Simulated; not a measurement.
Geometry optimisation, DFT PBE, scalar-relativistic, plane waves, PAW.

Input file:

```yaml
crystal:
  lattice:
    - [7.184205, 0.0, 0.0]
    - [3.592102, 6.221704, 0.0]
    - [0.0, 0.0, 18.865879]
  atoms:
    - { symbol: Th, position: [0.1666667, 0.1666667, 0.0530057] }
    - { symbol: Th, position: [0.6666667, 0.1666667, 0.0530057] }
    - { symbol: Th, position: [0.1666667, 0.6666667, 0.0530057] }
    - { symbol: Th, position: [0.6666667, 0.6666667, 0.0530057] }
    - { symbol: Th, position: [-0.1666667, 0.3333333, 0.2084684] }
    - { symbol: Th, position: [0.3333333, 0.3333333, 0.2084684] }
    - { symbol: Th, position: [-0.1666667, 0.8333333, 0.2084684] }
    - { symbol: Th, position: [0.3333333, 0.8333333, 0.2084684] }
    - { symbol: Th, position: [0.0, 0.0, 0.363931] }
    - { symbol: Th, position: [0.5, 0.0, 0.363931] }
    - { symbol: Th, position: [0.0, 0.5, 0.363931] }
    - { symbol: Th, position: [0.5, 0.5, 0.363931] }
    - { symbol: Li, position: [0.1791249, 0.661699, 0.511287] }
basis:
  ecutwfc: 420.0
kpoints:
  mp_grid: { grid: [4, 4, 1] }
hamiltonian:
  xc: pbe
scf:
  occupations: { method: gaussian, width: 0.15 }
  lower_state_search: "off"
relax:
  f_tol: 0.03
  max_steps: 60
  adjacent_minimum: "off"
  constraints: [{ sites: [0, 1, 2, 3] }]
output:
  write_density: true
  write_potential: true
  elf: true
  volumetric_format: npy
```

Run as:

```bash
$ dft run input.yaml --threads 4 --pin off --max-ram 10240MiB --backend cpu --events-out ev --progress --plain --runs-dir out
```

Problem. Where does it end, and by what steps?

Solution. It converged. The force dipped under the threshold on the way, but the program's further checks kept it going. Limits of this set-up: coarse k mesh, thin slab, slab without dipole correction. After 3 steps the energy has fallen by 0.166 eV; Li13 moved furthest, 0.35 Å.

```json
{"step": "0", "energy less start (eV)": "0.0000", "largest force component (eV/Å)": "0.302", "accepted": "yes"}
{"step": "1", "energy less start (eV)": "-0.1463", "largest force component (eV/Å)": "0.135", "accepted": "yes"}
{"step": "2", "energy less start (eV)": "-0.1659", "largest force component (eV/Å)": "0.027", "accepted": "yes"}
{"step": "3", "energy less start (eV)": "-0.1659", "largest force component (eV/Å)": "0.027", "accepted": "yes"}
```

```xyz
13
Lattice="7.1842 0.0000 0.0000 3.5921 6.2217 0.0000 0.0000 0.0000 18.8659" Properties=species:S:1:pos:R:3
Th 1.796 1.037 1.000
Th 5.388 1.037 1.000
Th 3.592 4.148 1.000
Th 7.184 4.148 1.000
Th 0.004 2.072 3.772
Th 3.591 2.047 3.799
Th 1.773 5.198 3.804
Th 5.411 5.199 3.798
Th 0.001 -0.013 6.599
Th 3.588 0.002 6.759
Th 1.809 3.117 6.601
Th 5.382 3.114 6.585
Li 3.643 4.126 9.297
```

Run time: 46 s on 4 threads of Intel(R) Xeon(R) 6975P-C (Granite Rapids), with other jobs on the host, peak memory 2.2 GiB.
